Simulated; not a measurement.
Reactions of CH$_{3}$F$_{3}$SeSi, SMILES `C[Se][Si](F)(F)F`.

Computed with an electronic-structure code on PBE0-D4/def2-TZVP structures; ΔE is electronic, products minus reactants. CBS: MP2 limit from def2 TZ/QZ plus the TZ coupled-cluster correction, frozen cores. This one scheme is used for every species, atoms too. For atomizations the MP2-based limit and the directly extrapolated one differ by several kJ/mol either way, and by 10 to 25 for some Ge, Se and Sn compounds, so smaller differences from it don't rank the levels. Functionals use def2-TZVPP. B3LYP here is the variant with VWN-RPA as its local correlation; programs differ in this. Open shells (•) are unrestricted, without spin–orbit coupling. Spin–orbit coupling would lower the free atoms: a little for C, F, Si; clearly for Se. For Ge, Se outer-core shells are correlated without core-valence functions, so the limit isn't a true one: a few kJ/mol of doubt a bond, and 10 to 20 or more in all where bonds break to atoms. Scalar relativity is left out up to krypton. Each species was taken in one conformer, which may not be the lowest.

| reaction | CCSD(T)/CBS(def2) (eV) |
| --- | --- |
| `C[Se][Si](F)(F)F` + H₂ → `C[SeH]` + `F[SiH](F)F` | ? |
| `C[Se][Si](F)(F)F` + `O[SiH2][GeH3]` → `C[Se][SiH2]O` + `F[Si](F)(F)[GeH3]` | ? |
| `C[Se][Si](F)(F)F` → C• + 3 F• + 3 H• + Se• + Si• | 37.74 |
| `C[Se][Si](F)(F)F` + H–F → `F[Si](F)(F)F` + `C[SeH]` | ? |
| `C[Se][Si](F)(F)F` + `S[CH2][GeH2][Cl]` → `F[Si](F)(F)CS` + `C[Se][GeH2][Cl]` | -0.12 |
| `C[Se][Si](F)(F)F` → `[CH3]`• + `F[Si](F)(F)[Se]`• | 3.19 |
| `C[Se][Si](F)(F)F` + CH₃SH → `CS[Si](F)(F)F` + `C[SeH]` | 0.01 |
| `C[Se][Si](F)(F)F` → `[CH2]` (triplet) + `F[Si](F)(F)[SeH]` | 4.48 |
| `C[Se][Si](F)(F)F` + `C=C` → `C=C[Se][Si](F)(F)F` + CH₄ | -0.13 |

(1) Fill in the missing values. (Best estimate.)

Largest T1 diagnostic: 0.012, for `F[Si](F)(F)[GeH3]`.

## Answers

(1) The program gave: `C[Se][Si](F)(F)F` + H₂ → `C[SeH]` + `F[SiH](F)F`: +0.38 eV; `C[Se][Si](F)(F)F` + `O[SiH2][GeH3]` → `C[Se][SiH2]O` + `F[Si](F)(F)[GeH3]`: -0.06 eV; `C[Se][Si](F)(F)F` + H–F → `F[Si](F)(F)F` + `C[SeH]`: -0.90 eV.

Wall times of runs on species here (2 to 10 atoms): PBE0-D4/def2-TZVPP single point (21 runs), 0.05 to 10 s each on 2 to 4 threads, plus one NVIDIA H100 GPU for one of the runs; PBE0-D4/def2-TZVP relaxation (21 runs), 0.15 to 76 s each on 2 to 4 threads, plus one NVIDIA H100 GPU for one of the runs; CCSD(T)/def2-TZVPP single point (21 runs), 0.1 s to 6.2 min each on 2 to 4 threads, plus one NVIDIA H100 GPU for one of the runs; PBE0-D4/def2-TZVP vibrational analysis (18 runs), 0.15 s to 3.3 min each on 2 to 4 threads. They ran on various AMD EPYC, Arm Neoverse and Intel Xeon processors (where recorded). Some hosts and some GPUs were shared with other jobs. The program was a development build.
